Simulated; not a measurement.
Q: Rn IV, configuration [Xe] 4f14 5d10 6s1 6p3 7p1 (not the ground configuration). All-electron calculation, scalar-relativistic Kohn-Sham, PBEsol, spin-polarised, spherical densities, point nucleus; open shells are filled with parallel spins first (spin-orbit coupling, left out, can overturn this in heavy ions). Program: a radial shooting solver on a logarithmic mesh with Libxc functionals. Some entries of the table are withheld. Estimate them.

orbital  occ.  eigenvalue (hartree)  r(max) (bohr)
1s up       1             -3625.650       0.009118
1s down     1             -3625.644       0.009118
2s up       1             -661.3850        0.05340
2s down     1             -661.3823        0.05340
2p up       3             -560.8578        0.04491
2p down     3             -560.8540        0.04491
3s up       1             -163.2701         0.1507
3s down     1             -163.2667         0.1507
3p up       3             -134.8596         0.1519
3p down     3             -134.8559         0.1519
3d up       5             -107.6939         0.1239
3d down     5             -107.6905         0.1239
4s up       1             -39.99029         0.3374
4s down     1             -39.98484         0.3374
4p up       3             -30.69180         0.3578
4p down     3             -30.68586         0.3578
4d up       5             -20.49718         0.3622
4d down     5             -20.49053         0.3622
4f up       7              -9.38310         0.3206
4f down     7              -9.37591         0.3205
5s up       1              -8.82254         0.7190
5s down     1              -8.80793         0.7192
5p up       3              -6.10302         0.8001
5p down     3              -6.08590         0.8003
5d up       5              -3.10071         0.9341
5d down     5              -3.06387         0.9315
6s up       1              -2.12229            (1)
6s down     0              -1.98784            (2)
6p up       3              -1.48930          1.900
6p down     0              -1.34186          1.891
6d up       0              -0.82220            (3)
7s up       0              -0.78469          3.506
7p up       1              -0.60847          4.220

A: 
(1) 6s up r(max) (bohr): 1.607
(2) 6s down r(max) (bohr): 1.584
(3) 6d up r(max) (bohr): 2.550

Cost: the run behind this needed 0.45 s of wall time on one thread (processor not recorded).
